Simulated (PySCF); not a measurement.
Structure problem from calculated spectra and properties.

Formula: C8H9; charge +1.

* UV, strongest line: among the 10 lowest singlet transitions: S2 at 4.58 eV (271 nm, f = 0.505) [TDDFT CAM-B3LYP/def2-SVPD]
* UV, first state: lowest singlet excitation: 3.46 eV (358 nm, f = 0.032) [TDDFT CAM-B3LYP/def2-SVPD]
* 1H NMR: chemical shifts (computed TMS as zero) by class: 9.14 (1 H), 8.62 (1 H), 8.23 (2 H), 8.09 (2 H), 3.66 (3 H) ppm [GIAO KT3/pcSseg-1]
* Triplet: lowest triplet excitation (Tamm–Dancoff): 2.44 eV [TDA CAM-B3LYP/def2-SVPD]
* Rotational structure: rotational constants A, B, C: 4.923, 1.503, 1.160 GHz [PBE0-D3(BJ)/def2-SVP]
* Valence photoelectron: vertical ionisation energy: 14.32 eV [ΔSCF CAM-B3LYP/def2-SVPD]
* 13C NMR: chemical shifts (computed TMS as zero) by class: 210.5 (1 C), 154.2 (1 C), 139.9 (2 C), 131.3 (1 C), 129.2 (2 C), 30.3 (1 C) ppm [GIAO KT3/pcSseg-1]
* Couplings: largest of the computed one-bond spin–spin couplings (means over like bonds): 13C–1H +184.2 (×2), 13C–1H +178.6 (×2), 13C–1H +177.9, 13C–1H +167.0, 13C–1H +139.4 (×3), 13C–13C +61.0 (×2), 13C–13C +60.2, 13C–13C +57.4 (×2) Hz [B3LYP/pcJ-1, spin–dipole term left out]
* Polarisability: 95.1 au [CAM-B3LYP/def2-SVPD]

Electronic properties: PySCF, gas phase, density fitting. Levels stand in brackets. One conformer (not necessarily the lowest) at the PBE0-D3(BJ)/def2-SVP geometry, without solvent, vibrations or thermal averaging. NMR classes are plain means over equivalent atoms (diastereotopic ones count apart unless rotation or inversion swaps them), as if these changed places fast.

Question: Propose a structure and show how it fits.

Answer: Numbering: `[CH3:1][CH+:2][c:3]1[cH:4][cH:5][cH:6][cH:7][cH:8]1`. 8 carbons fall into 6 classes; from least to most shielded: carbon bonded to 2 C and H [C2] (210.5 ppm), aromatic CH carbon [C6] (154.2 ppm), aromatic CH carbon [C4/C8] (139.9 ppm, 2 C, up to 11.2 ppm apart in this geometry), substituted aromatic carbon [C3] (131.3 ppm), aromatic CH carbon [C5/C7] (129.2 ppm, 2 C), methyl carbon [C1] (30.3 ppm). Hydrogen classes from least to most shielded: 1 H on a carbon bonded to 2 C and H, C2 (9.14 ppm), 1 H on the para carbon, C6 (8.62 ppm), 2 H on the ortho carbons, C4/C8 (8.23 ppm, a mean of values up to 0.7 ppm apart in this geometry), 2 H on the meta carbons, C5/C7 (8.09 ppm), 3 H on a methyl carbon, C1 (3.66 ppm). The couplings run between: +184.2 Hz, aromatic CH carbon [C5] and its hydrogen (with 1 like pair); +178.6 Hz, aromatic CH carbon [C4] and its hydrogen (with 1 like pair); +177.9 Hz, aromatic CH carbon [C6] and its hydrogen; +167.0 Hz, carbon bonded to 2 C and H [C2] and its hydrogen; +139.4 Hz, methyl carbon [C1] and its hydrogen (with 2 like pairs); +61.0 Hz, aromatic CH carbon [C4] and aromatic CH carbon [C5] (with 1 like pair); +60.2 Hz, carbon bonded to 2 C and H [C2] and substituted aromatic carbon [C3]; +57.4 Hz, substituted aromatic carbon [C3] and aromatic CH carbon [C4] (with 1 like pair). S1 is mainly HOMO→LUMO (weight 0.99); the largest Löwdin shares of the orbital it empties are 0.22 on an aromatic CH carbon, 0.21 on an aromatic CH carbon, 0.20 on an aromatic CH carbon and 0.19 on an aromatic CH carbon, of the orbital it fills 0.32 on the carbon bonded to 2 C and H, 0.15 on an aromatic CH carbon and 0.11 on each of 2 atoms of one kind (aromatic CH carbon). The optimised geometry has point group Cs and is an asymmetric top. Structure: `C[CH+]c1ccccc1`. Computed isomers that give other values at the same levels: `[CH2+]c1ccccc1C` (rotational constant A: 3.205 GHz; this holds for the one conformer computed). The assignments are read from this structure; whether some other isomer fits the data as well wasn't checked.

The values belong to the conformer `[CH3:1][CH+:2][c:3]1[cH:4][cH:5][cH:6][cH:7][cH:8]1`: C1–C2–C3–C4 0°.

Wall times with 17 atoms in the input: KT3/pcSseg-1 NMR shielding, 32 s; B3LYP/pcJ-1 indirect spin-spin coupling, 82 s; PBE0-D3(BJ)/def2-SVP geometry optimisation (2 runs), 65 s to 1.8 min each; TDDFT CAM-B3LYP/def2-SVPD, 3.2 min. They ran on one thread (processor not recorded). Each time covers all that its run computed.
